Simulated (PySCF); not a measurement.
One formula, C3H14Ge2OSi, several structures.

PySCF, CAM-B3LYP/def2-SVPD, density fitting, gas phase; each molecule at its own PBE0-D3(BJ)/def2-SVP geometry, one conformer. Singlet excitations by full TDDFT with frozen cores, triplets by Tamm–Dancoff TDDFT and ionisation energies by ΔSCF, from the lowest of the holes tried. 

Torsions of the conformers computed, which needn't be the lowest (atom-mapped SMILES):
- `[CH3:1][CH:2]([CH3:3])[O:4][GeH2:5][GeH2:6][SiH3:7]`: C1–C2–O4–Ge5 82°, C2–O4–Ge5–Ge6 174°, O4–Ge5–Ge6–Si7 2°
- `[CH3:1][GeH:2]([CH3:3])[O:4][GeH2:5][CH2:6][SiH3:7]`: C1–Ge2–O4–Ge5 85°, Ge2–O4–Ge5–C6 89°, O4–Ge5–C6–Si7 28°
- `[CH3:1][CH:2]([CH3:3])[O:4][Ge@H:5]([SiH3:6])[GeH3:7]`: C1–C2–O4–Ge5 66°, C2–O4–Ge5–Si6 159°
- `[CH3:1][Si:2]([CH3:3])([CH3:4])[O:5][GeH2:6][GeH3:7]`: C1–Si2–O5–Ge6 41°, Si2–O5–Ge6–Ge7 47°
- `[CH3:1][CH:2]([CH3:3])[O:4][SiH2:5][GeH2:6][GeH3:7]`: C1–C2–O4–Si5 78°, C2–O4–Si5–Ge6 178°, O4–Si5–Ge6–Ge7 24°

Reference: `CC(C)[O][GeH2][GeH2][SiH3]`, with HOMO energy -8.88 eV, LUMO energy 0.48 eV, lowest singlet excitation 6.34 eV, lowest triplet excitation 5.70 eV, mean polarisability 137.5 au, dipole moment 1.05 D and vertical ionisation energy 9.47 eV.

Changes against it:

```json
{"molecule": "C[Si](C)(C)[O][GeH2][GeH3]", "Δ electronic energy (kcal/mol)": "-49.7", "Δ HOMO energy (eV)": "0.00", "Δ LUMO energy (eV)": "+0.23", "Δ lowest singlet excitation (eV)": "+0.06", "Δ lowest triplet excitation (eV)": "+0.16", "Δ mean polarisability (au)": "-9.0", "Δ dipole moment (D)": "-0.28", "Δ vertical ionisation energy (eV)": "-0.01"}
{"molecule": "CC(C)O[SiH2][GeH2][GeH3]", "Δ electronic energy (kcal/mol)": "-12.5", "Δ HOMO energy (eV)": "+0.10", "Δ LUMO energy (eV)": "-0.01", "Δ lowest singlet excitation (eV)": "+0.01", "Δ lowest triplet excitation (eV)": "-0.07", "Δ mean polarisability (au)": "-0.4", "Δ dipole moment (D)": "+0.45", "Δ vertical ionisation energy (eV)": "-0.06"}
```

Rows whose labels were lost:

| row | Δ electronic energy (kcal/mol) | Δ HOMO energy (eV) | Δ LUMO energy (eV) | Δ lowest singlet excitation (eV) | Δ lowest triplet excitation (eV) | Δ mean polarisability (au) | Δ dipole moment (D) | Δ vertical ionisation energy (eV) |
| --- | --- | --- | --- | --- | --- | --- | --- | --- |
| P | +1.2 | +0.08 | +0.01 | -0.17 | -0.11 | +1.3 | -0.16 | -0.14 |
| Q | -20.2 | -0.18 | +0.46 | +0.56 | +0.82 | -12.0 | +0.96 | +0.12 |

Which row belongs to which of `[CH3][GeH]([CH3])[O][GeH2][CH2][SiH3]` and `CC(C)[O][Ge@H]([SiH3])[GeH3]`?

P = `CC(C)[O][Ge@H]([SiH3])[GeH3]` and Q = `[CH3][GeH]([CH3])[O][GeH2][CH2][SiH3]`. P and Q are told apart most clearly by the electronic energy (+1.2 against -20.2 kcal/mol).

Time and hardware: 5 timed runs behind this (TDDFT CAM-B3LYP/def2-SVPD; inputs of 21 atoms) took 8.2 to 15 min of wall time each (median 11 min), on one thread of Arm Neoverse V1 or Arm Neoverse V2. The hosts were shared with other jobs, which can slow a run.
